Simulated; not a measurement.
Reactions of CH6SeSi (`C[Se][SiH3]`).

Isolated molecules relaxed with PBE0-D4/def2-TZVP; ΔE leaves out vibrations. CCSD(T)/CBS adds triple-zeta CCSD(T) − MP2 to the extrapolated MP2 energy (def2 sets, frozen cores). This one scheme is used for every species. DFT in def2-TZVPP. For Ga, Se outer-core shells are correlated without core-valence functions, which leaves a few kJ/mol of doubt a bond. Scalar relativity is left out up to krypton. One conformer a species, not always the lowest.

| reaction | CCSD(T)/CBS(def2) (kcal/mol) |
| --- | --- |
| `C[Se][SiH3]` + `[SiH3][SeH]` → `C[Se][Se][SiH3]` + SiH₄ | ? |
| `C[Se][SiH3]` + `O[SiH3]` → `C[Se][SiH2]O` + SiH₄ | -2.1 |
| `C[Se][SiH3]` + `OC(F)F` → `FC(F)O[SiH3]` + `C[SeH]` | -4.4 |
| `C[Se][SiH3]` + `C#CC` → `C#C[Se][SiH3]` + `CC` | 3.5 |
| `C[Se][SiH3]` + `C=C([SiH3])BN` → `NB[Se][SiH3]` + `C=C(C)[SiH3]` | ? |
| `C[Se][SiH3]` + `[F][GaH][F]` → `[F][Ga]([F])[SiH3]` + `C[SeH]` | 7.2 |

Question: Fill in the missing values. (An estimate is asked.)

Answer: the program gave: `C[Se][SiH3]` + `[SiH3][SeH]` → `C[Se][Se][SiH3]` + SiH₄: +9.5 kcal/mol; `C[Se][SiH3]` + `C=C([SiH3])BN` → `NB[Se][SiH3]` + `C=C(C)[SiH3]`: -13.7 kcal/mol.

Largest T1 diagnostic: 0.015, for `[F][Ga]([F])[SiH3]`.

Wall-clock times of runs on species here (4 to 13 atoms): PBE0-D4/def2-TZVPP single point (17 runs), 0.45 to 7 s each; PBE0-D4/def2-TZVP vibrational analysis (15 runs), 9 s to 4 min each. They ran on 2 to 4 threads of various Arm Neoverse and Intel Xeon processors (where recorded). Some hosts were shared, so the times are rough. The program was a development build.
